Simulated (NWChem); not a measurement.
```csv
,SMILES,formula,geometry optimised at
A,O=[Si]=O,SiO2,PBE0/def2-SVP
B,C/C=C\C,C4H8,PBE0/def2-SVP
C,CCC#N,C3H5N,PBE0/def2-SVP
D,C1COC1,C3H6O,PBE0/def2-SVP
```

Problem. Rank by dipole moment, lowest first, as NWChem gives it at B3LYP/6-311++G**. Flexible species stand in one conformer each, which need not be the lowest.

Solution. A (0.00 D), B (0.26 D), D (2.06 D), C (4.16 D)
